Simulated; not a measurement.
The numbers below are computed, except where a source is named.
Cu IV, 26 electrons, occupied as [Ar] 3d7.5 4s0.5 (fractional occupations, a model configuration). Level of theory: non-relativistic Kohn-Sham, revPBE, spin-polarised, spherical densities, point nucleus; open shells are filled with parallel spins first (a radial shooting solver on a logarithmic mesh with Libxc functionals).

Local quantities along the radius. ELF = 1/(1 + alpha^2) is the electron localisation function; alpha = (tau - tau_W)/tau_unif compares the Pauli kinetic energy density with that of the uniform gas (summed over spins); -r V(r) is the screened charge that the Kohn-Sham potential of spin up presents (atomic units); 4 pi r^2 rho is in e/bohr; r v_xc is r times the local exchange-correlation potential of spin up (hartree bohr).

r (bohr)	ELF	alpha	-r V(r)	4 pi r^2 rho	r v_xc
0.003336	1.000	0.01723	28.67	1.918	-0.1147
0.004343	1.000	0.01864	28.56	3.068	-0.1369
0.00561	1.000	0.02059	28.42	4.757	-0.1635
0.007306	0.999	0.02352	28.23	7.310	-0.1970
0.009513	0.999	0.02799	27.99	10.91	-0.2372
0.01239	0.999	0.03513	27.68	15.67	-0.2841
0.016	0.998	0.04676	27.29	21.23	-0.3351
0.02083	0.995	0.06854	26.79	27.30	-0.3908
0.02713	0.988	0.1123	26.16	32.41	-0.4451
0.03533	0.958	0.2094	25.39	34.94	-0.4908
0.046	0.836	0.4422	24.45	33.87	-0.5198
0.05942	0.533	0.9354	23.36	30.42	-0.5294
0.07737	0.297	1.540	22.04	27.90	-0.5328
0.1007	0.357	1.341	20.55	30.23	-0.6039
0.1312	0.635	0.7585	18.92	36.61	-0.7508
0.1695	0.798	0.5033	17.16	40.02	-0.8588
0.2207	0.763	0.5568	15.20	34.36	-0.8837
0.2873	0.403	1.216	13.14	23.14	-0.8146
0.3741	0.206	1.961	11.05	17.53	-0.7816
0.4833	0.507	0.9858	9.202	20.18	-0.9988
0.6293	0.761	0.5598	7.356	22.00	-1.148
0.8195	0.754	0.5711	5.823	16.73	-1.143
1.067	0.557	0.8910	4.756	8.698	-0.9980
1.378	0.251	1.727	4.111	3.463	-0.7973
1.795	0.109	2.859	3.747	1.182	-0.6341
2.337	0.116	2.756	3.530	0.3939	-0.4976
3.043	0.179	2.142	3.419	0.1046	-0.4125
3.931	0.189	2.068	3.393	0.01704	-0.3928
5.119	0.084	3.292	3.207	0.001077	-0.2064

On this mesh the ELF has minima near r = 0.088, 0.37, 2.1 bohr, which separate the shells, and maxima near 0.19 (0.81), 0.72 (0.78), 3.5 (0.20).

Timing: the run behind this took 0.11 s of wall time on one thread (processor not recorded).
